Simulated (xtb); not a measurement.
BaF (SMILES [F][Ba+]), charge +1, singlet, geometry from GFN2-xTB (such geometries of metal compounds can be far from the true shape).

xtb was given this input:
```
$ xtb mol.xyz --gfn 0 --chrg 1 --gbsa water --json

# file mol.xyz
2

Ba    -0.00000000    -0.00000000    -0.32543584
F      0.00000000     0.00000000     2.02493413
```

**Question.** What does this run give for the total energy, HOMO-LUMO gap?

**Answer.** 
```json
{
  "total_energy": "-2.8742 Eh",
  "HOMO-LUMO gap": "7.14 eV"
}
```
